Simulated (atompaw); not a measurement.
Scattering properties, PAW (atompaw) potential for At (Z = 85)

atompaw 4.2.0.5 input, output lines left out:

```
At 85
LDA-PW scalarrelativistic loggrid 2001 logderivrange -5 5 251
6 6 5 4 0 0
6 0 1.75
6 1 5.25
0 0 0
c
c
c
c
c
v
c
c
c
c
v
c
c
v
c
2
2.30 1.80 2.15 1.75
y
1
n
y
0.85
n
y
-0.2
n
bloechl sinc
3 0 troulliermartins
```

The phase is arctan(r·u′/u) with u = r·R(r), unwrapped; energies in Ry, scanned from -5 to 5 Ry. A pole is an energy at which the radial function vanishes at the test radius. The pseudo phase is shifted by a multiple of π to meet the all-electron one at the reference energy, and phase errors are pseudo minus all-electron; the curves can meet again beyond the range given. Levels narrower than the energy grid can be missing from the lists of poles.

**Question.** For each channel, where are the poles, and over which energies does the pseudopotential scatter like the atom?

**Answer.**

| channel | radius (bohr) | reference energy (Ry) | poles, all-electron | poles, pseudo | unbroken range about the reference energy with phases within 0.05 rad | phase error 1 Ry above the reference energy (rad) |
| --- | --- | --- | --- | --- | --- | --- |
| s | 2.31 | -1.46 | 0.14 | -4.00, 0.14 | above -3.9 | +0.000 |
| p | 2.31 | -0.51 | 2.39 | -1.13, 2.41 | above -1.1 | +0.000 |
| d | 2.31 | -2.95 | -2.80 | -2.80 | the whole range | +0.000 |

Note: ghost states, extra bound levels that the all-electron valence spectrum of the same l lacks: s at -54.5 eV, p at -15.8 eV. A true bound ghost makes a file unfit for plane-wave use.

Phases in the d channel:

```
E (Ry)  all-electron  pseudo
 -5.00         1.355   1.355
 -4.76         1.346   1.346
 -4.52         1.336   1.336
 -4.28         1.322   1.322
 -4.04         1.304   1.304
 -3.80         1.278   1.278
 -3.56         1.230   1.230
 -3.32         1.105   1.105
 -3.08        -0.045  -0.045
 -2.84        -1.533  -1.533
 -2.60        -1.678  -1.678
 -2.36        -1.732  -1.732
 -2.12        -1.765  -1.765
 -1.88        -1.790  -1.790
 -1.64        -1.813  -1.813
 -1.40        -1.834  -1.834
 -1.16        -1.856  -1.856
 -0.92        -1.880  -1.880
 -0.68        -1.907  -1.907
 -0.44        -1.938  -1.938
 -0.20        -1.975  -1.975
  0.04        -2.021  -2.021
  0.28        -2.079  -2.079
  0.52        -2.154  -2.154
  0.76        -2.257  -2.257
  1.00        -2.403  -2.403
  1.24        -2.615  -2.614
  1.48        -2.914  -2.913
  1.72        -3.285  -3.283
  1.96        -3.646  -3.644
  2.20        -3.926  -3.924
  2.44        -4.121  -4.120
  2.68        -4.256  -4.255
  2.92        -4.353  -4.351
  3.16        -4.424  -4.422
  3.40        -4.478  -4.477
  3.64        -4.521  -4.520
  3.88        -4.557  -4.555
  4.12        -4.586  -4.585
  4.36        -4.611  -4.609
  4.60        -4.632  -4.631
  4.84        -4.651  -4.650
```

The atompaw run behind this took 9.6 s on one thread (processor not recorded).
